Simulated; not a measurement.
The numbers below are computed, except where a source is named.
The radon ion Rn74+, 12 electrons, occupied as [Ne] 3s2 (the NIST ground configuration). Level of theory: Dirac Kohn-Sham, BLYP, spin-unpolarised, spherical densities, finite nucleus; Fermi nuclear charge, rms radius 5.6915 fm (a radial shooting solver on a logarithmic mesh with Libxc functionals).

Unscreened Slater integrals over Kohn-Sham orbitals (eV). Large and small components are both included.

integral          value
F0(3s1/2,3s1/2)  163.23
F0(3s1/2,2p3/2)  212.29
G1(3s1/2,2p3/2)  22.274
F0(3s1/2,2p1/2)  219.11
G1(3s1/2,2p1/2)  22.881
F0(3s1/2,2s1/2)  211.50
G0(3s1/2,2s1/2)  21.004
F0(2p3/2,2p3/2)  417.29
F2(2p3/2,2p3/2)  198.58
F0(2p3/2,2p1/2)  450.34
G2(2p3/2,2p1/2)  190.21
F0(2p3/2,2s1/2)  405.17
G1(2p3/2,2s1/2)  229.47
F0(2p1/2,2p1/2)  495.93
F0(2p1/2,2s1/2)  436.00
G1(2p1/2,2s1/2)  219.00
F0(2s1/2,2s1/2)  400.53

The calculation behind this needed 0.03 s of wall time on one thread (processor not recorded).
